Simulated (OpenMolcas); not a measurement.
Cm6+ among 6 point charges of -2 e arranged as an octahedron (Oh), 2.65 Å from the ion.
```
   2.6500    0.0000    0.0000  -2.00
   0.0000    2.6500    0.0000  -2.00
  -2.6500    0.0000    0.0000  -2.00
   0.0000   -2.6500    0.0000  -2.00
   0.0000    0.0000    2.6500  -2.00
   0.0000    0.0000   -2.6500  -2.00
```

```
Program             : OpenMolcas
Method              : CASSCF
Basis               : ANO-RCC-VTZP [9s8p6d4f2g1h]
Scalar Hamiltonian  : DKH2, point nucleus
Active space        : 4 electrons in 7 orbitals (5f)
State averaging     : 2S+1 = 5 even, 35 roots; 2S+1 = 3 even, 126 roots kept (CI in the orbitals of an earlier block, 102 in the spin-orbit step); 2S+1 = 1 even, 75 roots kept (CI in the orbitals of an earlier block, 31 in the spin-orbit step)
Spin-orbit coupling : RASSI with atomic mean-field integrals over the reference wave functions
```

(1) What is the spin-free ground state (labels of O, the rotations of Oh)?

(2) Where is the first state of the same spin?

(3) What are the lowest two levels with spin-orbit coupling?

(4) What is χT at 300 K, and how does it compare with the textbook value?

## Answers

(1) 5A1, 1-fold in its orbital part, 100 % from free-ion I terms; it has the highest spin that f4 allows.

(2) 5T1 at 39.9 cm-1 above the ground state.

(3) A 3-fold level T2, then a 2-fold level E 191.8 cm-1 above it. Their leading multiplicities are 5 (81 %) and 5 (81 %).

(4) Hund's rules give f4 the level 5I4 with g = 0.600, so an isolated free-ion multiplet has χT = g² J(J+1) / 8 = 0.900 cm3 K/mol. The computed 1.022 at 300 K differs by +14 %, through the field's splitting, the mixing of terms and any other multiplet in reach.

High states are left out of the spin-orbit mixing, so the order of close 5f levels may be wrong. This is an electrostatic model: the charges have no orbitals. A group larger than the point group allows holds several states that coincide in this model. The first state left out of the spin-orbit step lies near 35000 cm-1 above the lowest spin-free state of the reference (among the parities and spins computed), and the lists stop at four fifths of that energy or lower. No measured value stands beside these numbers.

The OpenMolcas run behind this needed 83 s (wall time) on one thread of Arm Neoverse V1. Command: `OMP_NUM_THREADS=1 MOLCAS_MEM=2252 MOLCAS_PROJECT=a pymolcas a.inp > a.log`. The host was shared with other jobs.
